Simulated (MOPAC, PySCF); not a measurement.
[Zn(N(CH3)2)2], neutral singlet in the gas phase. 

Cartesian coordinates (Å):
```xyz
19

Zn     0.2505     0.1995    -0.0598
N      0.7574    -1.0537    -1.2705
C      0.8559    -2.4622    -0.9411
C      1.3797    -0.7177    -2.5357
H      0.3755    -3.0987    -1.7198
H      1.9108    -2.8163    -0.8497
H      0.3508    -2.6807     0.0169
H      2.4729    -0.9433    -2.5584
H      0.9229    -1.2848    -3.3794
H      1.2603     0.3572    -2.7616
N     -0.3574     1.3826     1.1747
C     -1.7014     1.9250     1.1423
C      0.5214     2.0861     2.0878
H     -2.1809     1.8900     2.1479
H     -1.7336     2.9915     0.8136
H     -2.3443     1.3484     0.4533
H      0.6524     3.1633     1.8249
H      0.1314     2.0612     3.1316
H      1.5258     1.6261     2.1030
```
Charge 0, spin multiplicity 1.

All levels are single points at this geometry (TPSS-D3(BJ)/def2-SVP); Pople sets use spherical d functions. Orbital energies aren't observables, and empty levels follow the basis.

PM7 in MOPAC gives dipole (D) = 0.70.

Task: Estimate the dipole (D) from each of these levels: B3LYP-D3(BJ)/def2-TZVP in PySCF; TPSSh-D3(BJ)/def2-TZVP in PySCF; B3LYP/3-21G in PySCF; B3LYP/6-311+G** (LANL2DZ on Zn) in PySCF; B3LYP/6-31G* (LANL2DZ on Zn) in PySCF; B3LYP/LANL2DZ in PySCF; BP86/6-31G* (LANL2DZ on Zn) in PySCF; M06-2X/6-31G* (LANL2DZ on Zn) in PySCF; PBE/6-31G* (LANL2DZ on Zn) in PySCF; SVWN5/6-31G* (LANL2DZ on Zn) in PySCF; HF/3-21G in PySCF; AM1 in MOPAC.

Result: 
```csv
level,dipole (D)
B3LYP-D3(BJ)/def2-TZVP in PySCF,0.24
TPSSh-D3(BJ)/def2-TZVP in PySCF,0.23
B3LYP/3-21G in PySCF,0.33
B3LYP/6-311+G** (LANL2DZ on Zn) in PySCF,0.30
B3LYP/6-31G* (LANL2DZ on Zn) in PySCF,0.27
B3LYP/LANL2DZ in PySCF,0.41
BP86/6-31G* (LANL2DZ on Zn) in PySCF,0.23
M06-2X/6-31G* (LANL2DZ on Zn) in PySCF,0.31
PBE/6-31G* (LANL2DZ on Zn) in PySCF,0.24
SVWN5/6-31G* (LANL2DZ on Zn) in PySCF,0.23
HF/3-21G in PySCF,0.48
AM1 in MOPAC,0.39
```
